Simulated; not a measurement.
# Two structures, one formula

Two relaxed structures of CH$_{4}$BFSi, closed shell (PBE0-D4/def2-TZVP; forces vanish, vibrations not checked).

A:

B1  (-0.175, 1.373, -0.156)
C2  (0.323, 0.161, 0.579)
F3  (0.993, 0.257, 1.750)
Si4  (-0.013, -1.372, -0.170)
H5  (-0.758, 1.187, -1.186)
H6  (-0.004, 2.481, 0.257)
H7  (-0.748, -1.393, -1.445)
H8  (0.382, -2.693, 0.371)
(Å)

B:

```
8
angstrom
B -0.2361 0.4705 -0.4485
C 0.6062 0.2181 0.6674
F 1.3823 0.9193 1.4853
Si 0.1001 -1.4630 0.4049
H -0.7199 1.2241 -1.2269
H -0.9683 -2.1589 1.1723
H -0.7326 -0.7390 -0.8007
H 0.9025 -2.4899 -0.3137
```

Program: an electronic-structure code. Basis: def2-TZVPP. Cores are frozen in the correlated methods. B3LYP uses VWN-RPA correlation.

Task: Which structure is lower at CCSD(T), and by how much? (Judge from chemistry; the value comes from the calculation.)

Result: The calculation gives: A, by 0.168 eV (electronic energy, against the other). By their contacts, A is CH₄BFSi ([BH2][C]([F])[SiH2]) and B is CH₄BFSi ([F][C]1[BH]2[H][SiH2]21).

All methods give the same order:

```json
{"method": "PBE-D4", "E(B) − E(A) (eV)": "0.096"}
{"method": "r2SCAN-D4", "E(B) − E(A) (eV)": "0.102"}
{"method": "PBE0-D4", "E(B) − E(A) (eV)": "0.050"}
{"method": "B3LYP-D4", "E(B) − E(A) (eV)": "0.294"}
{"method": "wB97M-V", "E(B) − E(A) (eV)": "0.106"}
{"method": "HF", "E(B) − E(A) (eV)": "0.374"}
{"method": "MP2", "E(B) − E(A) (eV)": "0.123"}
{"method": "CCSD", "E(B) − E(A) (eV)": "0.175"}
{"method": "CCSD(T)", "E(B) − E(A) (eV)": "0.168"}
```

No T1 diagnostic of these runs exceeds 0.015. The restricted Hartree–Fock reference is unstable towards an unrestricted one at one or more of these structures.

Labels in which every atom is bracketed show which atoms are joined, not bond orders.

For scale, one of the runs: CCSD(T)/def2-TZVPP, 191 basis functions, launched by `dft run in.yaml --threads 2 --pin off --events-out ev --progress --plain --max-ram 4352MiB`. The run took 57 s on 2 CPU threads of an Arm Neoverse V2 (shared host), with 2.1 GiB of host memory at its peak.
